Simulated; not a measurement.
Results of a calculation; reference values are marked as such.
Ca, configuration [Ne] 3s2 3p5.5 4s2 3d0.5 (fractional occupations, a model configuration). Level of theory: Dirac Kohn-Sham, PBE, spin-unpolarised, spherical densities, finite nucleus; open shells fill j = l - 1/2 first; Fermi nuclear charge, rms radius 3.4776 fm (a radial shooting solver on a logarithmic mesh with Libxc functionals).

Unscreened Slater integrals over Kohn-Sham orbitals (hartree). Large and small components are both included. Empty in this configuration: 3d5/2.

\begin{tabular}{lr}
integral & value \\ \hline
F0(3d3/2,3d3/2) & 0.44937 \\
F2(3d3/2,3d3/2) & 0.19522 \\
F0(3d3/2,4s1/2) & 0.27673 \\
G2(3d3/2,4s1/2) & 0.060778 \\
F0(3d3/2,3p3/2) & 0.55033 \\
F2(3d3/2,3p3/2) & 0.24224 \\
G1(3d3/2,3p3/2) & 0.29881 \\
G3(3d3/2,3p3/2) & 0.17677 \\
F0(3d3/2,3p1/2) & 0.55152 \\
G1(3d3/2,3p1/2) & 0.29890 \\
F0(3d3/2,3d5/2) & 0.44870 \\
F2(3d3/2,3d5/2) & 0.19490 \\
G2(3d3/2,3d5/2) & 0.19486 \\
G4(3d3/2,3d5/2) & 0.11901 \\
F0(4s1/2,4s1/2) & 0.22996 \\
F0(4s1/2,3p3/2) & 0.29630 \\
G1(4s1/2,3p3/2) & 0.017771 \\
F0(4s1/2,3p1/2) & 0.29645 \\
G1(4s1/2,3p1/2) & 0.017599 \\
F0(4s1/2,3d5/2) & 0.27657 \\
G2(4s1/2,3d5/2) & 0.061011 \\
F0(3p3/2,3p3/2) & 0.71643 \\
F2(3p3/2,3p3/2) & 0.35954 \\
F0(3p3/2,3p1/2) & 0.71862 \\
G2(3p3/2,3p1/2) & 0.36052 \\
F0(3p3/2,3d5/2) & 0.54929 \\
F2(3p3/2,3d5/2) & 0.24158 \\
G1(3p3/2,3d5/2) & 0.29795 \\
G3(3p3/2,3d5/2) & 0.17625 \\
F0(3p1/2,3p1/2) & 0.72083 \\
F0(3p1/2,3d5/2) & 0.55047 \\
G3(3p1/2,3d5/2) & 0.17619 \\
F0(3d5/2,3d5/2) & 0.44802 \\
F2(3d5/2,3d5/2) & 0.19459 \\
F4(3d5/2,3d5/2) & 0.11884 \\
\end{tabular}

Timing: the calculation behind this took 0.09 s of wall time on one thread (processor not recorded).
